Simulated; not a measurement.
Species: Yb2+. Configuration: [Xe] 4f13 6p1 (not the ground configuration). Method: Dirac Kohn-Sham, SOGGA, spin-unpolarised, spherical densities, finite nucleus; open shells fill j = l - 1/2 first; Fermi nuclear charge, rms radius 5.3108 fm; computed with a radial shooting solver on a logarithmic mesh with Libxc functionals.

Unscreened Slater integrals over Kohn-Sham orbitals (cm^-1). Large and small components are both included. Empty in this configuration: 6p3/2.

| integral | value |
|---|---|
| F0(6p1/2,6p1/2) | 53772 |
| F0(6p1/2,4f7/2) | 70600 |
| G4(6p1/2,4f7/2) | 2183.5 |
| F0(6p1/2,4f5/2) | 70668 |
| G2(6p1/2,4f5/2) | 2375.9 |
| F0(6p1/2,5p3/2) | 67227 |
| G2(6p1/2,5p3/2) | 4325.3 |
| F0(6p1/2,6p3/2) | 52256 |
| G2(6p1/2,6p3/2) | 28463 |
| F0(4f7/2,4f7/2) | 277400 |
| F2(4f7/2,4f7/2) | 129790 |
| F4(4f7/2,4f7/2) | 81037 |
| F6(4f7/2,4f7/2) | 58190 |
| F0(4f7/2,4f5/2) | 279870 |
| F2(4f7/2,4f5/2) | 131080 |
| F4(4f7/2,4f5/2) | 81866 |
| G2(4f7/2,4f5/2) | 130680 |
| G4(4f7/2,4f5/2) | 81632 |
| G6(4f7/2,4f5/2) | 58628 |
| F0(4f7/2,5p3/2) | 167610 |
| F2(4f7/2,5p3/2) | 55223 |
| G2(4f7/2,5p3/2) | 28034 |
| G4(4f7/2,5p3/2) | 21642 |
| F0(4f7/2,6p3/2) | 67052 |
| F2(4f7/2,6p3/2) | 8111.1 |
| G2(4f7/2,6p3/2) | 2197.9 |
| G4(4f7/2,6p3/2) | 1974.5 |
| F0(4f5/2,4f5/2) | 282400 |
| F2(4f5/2,4f5/2) | 132420 |
| F4(4f5/2,4f5/2) | 82733 |
| F0(4f5/2,5p3/2) | 168180 |
| F2(4f5/2,5p3/2) | 54658 |
| G2(4f5/2,5p3/2) | 27158 |
| G4(4f5/2,5p3/2) | 21071 |
| F0(4f5/2,6p3/2) | 67114 |
| F2(4f5/2,6p3/2) | 7956.2 |
| G2(4f5/2,6p3/2) | 2147.3 |
| G4(4f5/2,6p3/2) | 1929.2 |
| F0(5p3/2,5p3/2) | 138590 |
| F2(5p3/2,5p3/2) | 74618 |
| F0(5p3/2,6p3/2) | 63990 |
| F2(5p3/2,6p3/2) | 15406 |
| G0(5p3/2,6p3/2) | 3066.7 |
| G2(5p3/2,6p3/2) | 4126.6 |
| F0(6p3/2,6p3/2) | 50914 |
| F2(6p3/2,6p3/2) | 28111 |

Timing: the calculation behind this took 0.2 s on one thread (processor not recorded).
